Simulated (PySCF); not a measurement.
Correlation energy of C (carbon, neutral)

[He] 2s1 2p3, high-spin 5S determinant (an excited configuration). All numbers are calculated (PySCF 2.14, the non-relativistic Hamiltonian (point nucleus), in dyall-acv3z (15s9p4d2f, 76 functions)). Frozen: nothing; 6 electrons correlated; the 5 highest virtual orbitals of each spin left out.

```json
{"level": "CCSD", "correlation energy (mhartree)": "-83.95"}
{"level": "(T)", "correlation energy (mhartree)": "-0.48"}
{"level": "CCSD(T)", "correlation energy (mhartree)": "-84.43"}
```

Diagnostics: T1 = 0.0033, D1 = 0.0065, largest double amplitude 0.025.

Task: Is a single reference adequate?

Result: Yes: T1 lies below 0.03 and no double amplitude reaches 0.07.
